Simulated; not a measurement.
Two structures of CH₅BF₂S, singlet, reached by relaxing down either side of one saddle point (PBE0-D4/def2-TZVP). Energies are electronic, without zero-point energy. Program: an electronic-structure code. Basis: def2-TZVPP and def2-QZVPP. Cores are frozen in the correlated methods. Extrapolation: Hartree–Fock as exp(−7.88 √X), correlation as X^−2.97. First:

| atom | x (Å) | y (Å) | z (Å) |
| --- | --- | --- | --- |
| B1 | 0.9458 | -1.0856 | -0.9043 |
| S2 | 1.5846 | 0.2343 | -1.9496 |
| F3 | -0.1064 | -1.7700 | -1.3060 |
| F4 | 1.4977 | -1.4075 | 0.2497 |
| H5 | -0.8296 | 1.3626 | 0.2831 |
| C6 | -1.2997 | 0.6934 | 1.0038 |
| H7 | 2.5829 | 0.5588 | -1.1128 |
| H8 | -1.8296 | -0.0986 | 0.4749 |
| H9 | -0.5387 | 0.2555 | 1.6496 |
| H10 | -2.0069 | 1.2571 | 1.6115 |

Second:

```
10
angstrom
B -0.0111 -0.8830 0.2581
S 1.2202 1.6206 -1.2364
F -0.0475 -1.5347 -0.8977
F 1.1169 -1.0063 0.9469
H 2.3526 1.2102 -0.6450
C -1.2580 -0.1572 0.8370
H 1.3600 0.7416 -2.2406
H -1.8520 -0.8771 1.4126
H -0.9800 0.6494 1.5159
H -1.9009 0.2363 0.0493
```

(1) Which bonds change from the first to the second?

(2) Give the saddle point's structure and its height above each. (To be estimated.)

No T1 diagnostic of these runs exceeds 0.012.

Results:

(1) BHSF₂ ([F][B]([F])[SH]) + CH₄ → CH₃BF₂ ([CH3][B]([F])[F]) + H₂S; bonds formed: B1–C6, S2–H5; bonds broken: B1–S2, H5–C6.

(2) By the calculation: 52.02 kcal/mol above the first and 41.70 kcal/mol above the second (CCSD(T) at an estimated basis limit (MP2 extrapolated from triple and quadruple zeta, plus CCSD(T) − MP2 in triple zeta)).
```xyz
10
angstrom
B 0.1446 -0.7120 -0.3890
S 1.1948 0.6875 -1.5175
F -0.7043 -1.3348 -1.2285
F 1.0103 -1.4524 0.3291
H 0.0867 0.7240 -0.2892
C -0.7980 0.2725 0.7232
H 2.1912 0.7751 -0.6211
H -1.2618 -0.6318 1.1294
H -0.2641 0.7708 1.5323
H -1.5993 0.9009 0.3313
```

Labels in which every atom is bracketed show which atoms are joined, not bond orders.

For scale, one of the runs: CCSD(T)/def2-TZVPP, 236 basis functions, launched by `dft run in.yaml --threads 4 --pin off --events-out ev --progress --plain --max-ram 9574MiB`. Time: 2.5 min of wall clock on 4 CPU threads of an Intel Xeon; the host was shared. Peak host memory: 4.6 GiB.
